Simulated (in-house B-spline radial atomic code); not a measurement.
**PBE hybrid excitations of the radon ion Rn⁶⁺**

Method: PBE hybrid with 0.5 exact exchange. Computed with an all-electron radial atomic-structure program (B-spline basis): linear response of the closed shell [Xe] 4f14 5d10 6s2 with the functional's adiabatic kernel; scalar-relativistic (spin-free one-electron X2C), finite nucleus, no spin-orbit coupling, no double excitations, S, P, D and F terms only; shells from n = 4 respond. Only terms of natural parity with L up to 3 were computed.

Spin-orbit coupling is strong here, so these LS terms don't match observed levels.

Command:
```bash
python run_td.py task.json out
```
Settings (radii: box in bohr, nucleus in fm):
```
Z                        86
electrons                80
configuration            [Xe] 4f14 5d10 6s2
hamiltonian              x2c
method                   pbeh
box_radius               14.35
exact_exchange_fraction  0.5
rms_radius               5.6915
intervals                69
```

Time taken, with all properties: 6.1 s on 1 thread of Arm Neoverse N1, with other jobs on the host.

The lowest states, in the order of their Tamm-Dancoff energies; the method's threshold (minus the highest occupied level) is 87.36 eV. Labels give the largest channel, * marks a mixed state, and oscillator strengths are full-response dipole values. Semilocal kernels can invert the small singlet-triplet splittings of Rydberg terms. Energies in eV:

| state | full response | Tamm-Dancoff | oscillator strength |
| --- | --- | --- | --- |
| 6s → 6p 3P | 16.477 | 16.635 | - |
| 6s → 6p 1P | 20.353 | 20.818 | 1.76 |
| 6s → 5f 3F | 36.47 | 36.55 | - |
| 6s → 5f 1F | ? | ? | - |
| 6s → 6d 3D | 38.98 | 38.99 | - |
| 6s → 6d 1D | 39.93 | 39.95 | - |
| 6s → 7s 3S | 43.24 | 43.25 | - |
| 6s → 7s 1S | ? | ? | - |
| 5d → 6p 3P | 49.40 | 49.45 | - |
| 5d → 6p 3F | 49.93 | 49.99 | - |

Where does 6s → 7s 1S lie?

At 44.11 eV in full response, 44.16 eV in Tamm-Dancoff.

Where does 6s → 5f 1F lie?

At 37.85 eV in full response, 37.88 eV in Tamm-Dancoff.

How large is the singlet-triplet splitting of 6s → 6p (P terms) in Tamm-Dancoff?

4.18 eV, from the unrounded values.

What polarisabilities and dispersion coefficient does the method give?

Dipole 4.894 bohr³, quadrupole 7.873 bohr⁵, C6 22.3 hartree·bohr⁶ for two such species.
